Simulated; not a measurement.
Results of a calculation; reference values are marked as such.
All-electron atom: the bohrium ion Bh95+ in [Ne] 3s2 (the NIST ground configuration). Level of theory: scalar-relativistic Kohn-Sham, LDA (Slater exchange, Perdew-Wang correlation), spin-polarised, spherical densities, finite nucleus; Fermi nuclear charge, rms radius 5.97 fm (estimated from 0.836 A^(1/3) + 0.57 fm) (a radial shooting solver on a logarithmic mesh with Libxc functionals).

Unscreened Slater integrals over Kohn-Sham orbitals (cm^-1). They are taken over the spin-up orbitals. Empty in this configuration: 3p.

integral,value
"F0(3s,3s)",1801500
"F0(3s,2p)",2337100
"G1(3s,2p)",261130
"F0(3s,2s)",2333600
"G0(3s,2s)",213390
"F0(3s,1s)",2803700
"G0(3s,1s)",173450
"F0(3s,3p)",1760900
"G1(3s,3p)",1138400
"F0(2p,2p)",4606900
"F2(2p,2p)",2149300
"F0(2p,2s)",4513800
"G1(2p,2s)",2671100
"F0(2p,1s)",6362000
"G1(2p,1s)",1146100
"F0(2p,3p)",2291600
"F2(2p,3p)",601450
"G0(2p,3p)",248130
"G2(2p,3p)",274630
"F0(2s,2s)",4494000
"F0(2s,1s)",6524700
"G0(2s,1s)",757780
"F0(2s,3p)",2270800
"G1(2s,3p)",206490
"F0(1s,1s)",2.0034e+07
"F0(1s,3p)",2712600
"G1(1s,3p)",307110
"F0(3p,3p)",1727700
"F2(3p,3p)",852340

The run behind this took 0.12 s (wall time) on one thread (processor not recorded).
